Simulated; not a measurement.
Compare A (`BCCO`) with its isomer B (`BOCC`).

Gas-phase electronic energies from the program, PBE0-D4/def2-TZVP geometries. CCSD(T)/CBS adds triple-zeta CCSD(T) − MP2 to the extrapolated MP2 energy (def2 sets, frozen cores). DFT in def2-TZVPP. B3LYP here is the variant with VWN-RPA as its local correlation; programs differ in this. One conformer a species, not always the lowest.

A:

Z-matrix (Å, degrees):
```
C
C 1 1.515
B 1 1.550 2 117.8
H 1 1.099 2 111.5 3 -130.0
H 1 1.107 2 108.9 3 116.3
O 2 1.413 1 113.7 3 -169.3
H 2 1.092 1 109.9 3 -51.2
H 2 1.099 1 109.9 3 66.1
H 3 1.199 1 121.5 2 13.5
H 3 1.197 1 120.0 2 -169.4
H 6 0.961 2 108.3 1 -59.4
```

B:

```xyz
11

B    -0.3557    0.8386   -1.7449
O     0.2107   -0.1423   -1.0315
C    -0.3150   -0.5739    0.2165
C     0.6664   -0.2819    1.3244
H     0.1720    1.1347   -2.7776
H    -1.3516    1.3831   -1.3429
H    -1.2761   -0.0809    0.3994
H    -0.4923   -1.6499    0.1336
H     1.6293   -0.7534    1.1198
H     0.8249    0.7937    1.4296
H     0.2875   -0.6679    2.2737
```

(1) Which isomer does CCSD(T)/CBS put lower? Give the gap. (Best estimate.)

(2) Give E(B) − E(A) in kcal/mol with B3LYP, B2PLYP, CCSD(T)/def2-SVP, PBE-D4, ωB97M-V, B3LYP-D4, CCSD(T)/def2-TZVPP. (An estimate is asked.)

(3) Does the order hold for the free energy at 298.15 K (harmonic terms from PBE0-D4)? (Estimate.)

Largest T1 diagnostic: 0.013.

## Answers

(1) Computed: B, by 36.4 kcal/mol.

(2) Computed: B3LYP -37.6, B2PLYP -37.8, CCSD(T)/def2-SVP -41.3, PBE-D4 -36.1, ωB97M-V -36.3, B3LYP-D4 -37.6, CCSD(T)/def2-TZVPP -36.9. None reverses the order clearly.

(3) Computed: Yes: G(B) − G(A) = -34.6 kcal/mol, for one conformer each.

Leaving LDA and LC-ωPBE aside and taking each functional with its dispersion term where it has one, the values, not all of them listed here, spread over 2.5 kcal/mol, from BLYP-D4 to PBE0-D4. LDA lies −1.1 kcal/mol from PBE without D4. At CCSD(T), def2-SVP lies −4.9 kcal/mol from the extrapolated value and def2-TZVPP −0.5 kcal/mol.

Wall-clock times of runs on species here (11 atoms): BLYP-D4/def2-TZVPP single point (2 runs), 1.4 s each; PBE-D4/def2-TZVPP single point (2 runs), 1.6 to 1.7 s each; CCSD(T)/def2-SVP single point (2 runs), 2.1 to 2.3 s each; B97M-V/def2-TZVPP single point (2 runs), 4 to 6.5 s each; PBE0-D4/def2-TZVP relaxation (2 runs), 19 to 23 s each; PBE0-D4/def2-TZVP vibrational analysis (2 runs), 74 to 76 s each. They ran on 2 to 4 threads of Arm Neoverse V1 or Intel Xeon 6975P-C. The hosts were shared with other jobs. The program was a development build.
